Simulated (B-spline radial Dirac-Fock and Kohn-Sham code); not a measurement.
Form factor and incoherent scattering function of Cm⁴⁹⁺

System: Cm⁴⁹⁺ in the configuration 1s2 2s2 2p6 3s2 3p6 3d10 4s2 4p6 4d10 4f1.

These are calculated numbers from a radial atomic solver; the model is Dirac-Fock orbitals of the configuration average with a finite nucleus. f₀ is the Fourier transform of the spherical electron density, S the Waller-Hartree incoherent function, and s = sin θ/λ.

| s (Å⁻¹) | f₀ | S |
| --- | --- | --- |
| 0 | 47.000 | 0.000 |
| 0.05 | 46.957 | 0.034 |
| 0.1 | 46.830 | 0.136 |
| 0.15 | 46.618 | 0.305 |
| 0.2 | 46.325 | 0.538 |
| 0.25 | 45.951 | 0.833 |
| 0.3 | 45.501 | 1.185 |
| 0.35 | 44.979 | 1.590 |
| 0.4 | 44.387 | 2.043 |
| 0.45 | 43.731 | 2.540 |
| 0.5 | 43.016 | 3.074 |
| 0.6 | 41.432 | 4.233 |
| 0.7 | 39.680 | 5.478 |
| 0.8 | 37.809 | 6.771 |
| 0.9 | 35.866 | 8.079 |
| 1 | 33.898 | 9.378 |
| 1.1 | 31.946 | 10.652 |
| 1.2 | 30.046 | 11.890 |
| 1.4 | 26.517 | 14.247 |
| 1.6 | 23.465 | 16.449 |
| 1.8 | 20.945 | 18.512 |
| 2 | 18.931 | 20.445 |
| 2.5 | 15.543 | 24.665 |
| 3 | 13.351 | 27.966 |
| 3.5 | 11.474 | 30.500 |
| 4 | 9.722 | 32.518 |
| 5 | 6.983 | 35.631 |
| 6 | 5.475 | 37.964 |

f₀ starts at the number of electrons, 47, and has fallen to half at s ≈ 1.60 Å⁻¹. The sum of ⟨r²⟩ over the electrons is 2.317 bohr².
